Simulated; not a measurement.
Reactions of CH$_{4}$BFO (`BOCF`).

Calculated with an electronic-structure code (gas phase, PBE0-D4/def2-TZVP geometries, no zero-point term in ΔE). CCSD(T)/CBS is the MP2 limit (def2-TZVPP, def2-QZVPP) plus CCSD(T) − MP2 in def2-TZVPP, frozen cores. This one scheme is used for every species, atoms too. Open shells (•) are unrestricted, without spin–orbit coupling. Spin–orbit coupling would lower the free atoms: a little for B, C, F, O. def2 core potentials past Kr. Bonds to I are less sure, by a few kJ/mol each and by 10 to 20 or more in all where they break to atoms, as the def2 sets lack core-valence functions. One conformer a species, not always the lowest.

| reaction | MP2/CBS(def2) (kJ/mol) |
| --- | --- |
| `BOCF` → `[CH2]F`• + `B[O]`• | 439 |
| `BOCF` + `CI` → `FCCI` + `BO` | -35 |
| `BOCF` + `[AlH2][CH2]OCS` → `BO[CH2][AlH2]` + `FCOCS` | 7 |
| `BOCF` → `[CH]F` + `BO` | 369 |
| `BOCF` + `BS` → `BSB` + `OCF` | 63 |
| `BOCF` + `C=C(O)[SiH3]` → `BOC(=C)[SiH3]` + `OCF` | -8 |
| `BOCF` + `N=C(O)[SiH3]` → `B/N=C(/O)[SiH3]` + `OCF` | 24 |
| `BOCF` → B• + C• + F• + 4 H• + O• | 3131 |
| `BOCF` → `[BH2]`• + `[O]CF`• | 640 |
| `BOCF` → `OCBF` | -61 |

Question: Give the CCSD(T)/CBS values in the same order. (Estimate.)

Answer: the program gave: 388, -30, 5, 346, 67, -8, 27, 3056, 604, -57 kJ/mol.

Largest T1 diagnostic: 0.040, for `B[O]`•, so its coupled-cluster energy is less sure.

Wall times of runs on species here (3 to 12 atoms): PBE0-D4/def2-TZVPP single point (20 runs), 0.55 to 4 s each; PBE0-D4/def2-TZVP vibrational analysis (17 runs), 1.7 s to 2.4 min each. They ran on 2 to 4 threads of various AMD EPYC, Arm Neoverse and Intel Xeon processors (where recorded). Some hosts were shared, so the times are rough. The program was a development build.
